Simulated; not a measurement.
`C=C(C)[SeH]` and `C=C(C)F` differ in one atom or group.

PBE0-D4/def2-TZVP geometries, multiplicity 1. Each molecule was computed in one conformer, which needn't be the lowest.

Scalar relativity is left out up to krypton.

| property | `C=C(C)[SeH]` |
| --- | --- |
| HOMO–LUMO gap (PBE/def2-TZVPP) / eV | 4.26 |
| size of the dipole moment (PBE/def2-TZVPP) / D | 1.29 |
| size of the dipole moment (B3LYP/def2-TZVPP) / D | 1.29 |
| size of the dipole moment (ωB97M-V/def2-TZVPP) / D | 1.31 |
| HOMO energy (PBE/def2-TZVPP) / eV | -5.30 |
| LUMO energy (PBE0/def2-TZVPP) / eV | -0.09 |

**Question.** What does the change do to each property? (Estimate.)

**Answer.** Computed: 
```
                                          property  `C=C(C)F`  shift
               HOMO–LUMO gap (PBE/def2-TZVPP) / eV       5.58   1.32
    size of the dipole moment (PBE/def2-TZVPP) / D       1.45   0.16
  size of the dipole moment (B3LYP/def2-TZVPP) / D       1.56   0.27
size of the dipole moment (ωB97M-V/def2-TZVPP) / D       1.55   0.24
                 HOMO energy (PBE/def2-TZVPP) / eV      -6.10  -0.80
                LUMO energy (PBE0/def2-TZVPP) / eV       0.51   0.60
```

With PBE0 the HOMO falls by 0.96 eV and the LUMO rises by 0.60 eV, so the gap widens by about 1.56 eV. PBE moves the HOMO by -0.80 eV and ωB97M-V by -1.09 eV. Dipoles are sizes alone; their direction can turn.

B3LYP here is the variant with VWN-RPA as its local correlation; programs differ in this.

Spin–orbit coupling is left out; it splits and shifts lone-pair levels of the heavy atoms by tenths of an eV.

Positive LUMOs are unbound, so they and the gaps depend on the basis.

Wall-clock times of runs on species here (9 to 10 atoms): PBE0-D4/def2-TZVPP single point (2 runs), 1.4 to 2.7 s each; B97M-V/def2-TZVPP single point, 4.1 s; wB97M-V/def2-TZVPP single point (2 runs), 5.5 to 8 s each; PBE0-D4/def2-TZVP relaxation (2 runs), 11 to 23 s each; PBE0-D4/def2-TZVP vibrational analysis, 53 s. They ran on 4 threads of Arm Neoverse V1 or Arm Neoverse V2. The hosts were shared, and the program was a development build.
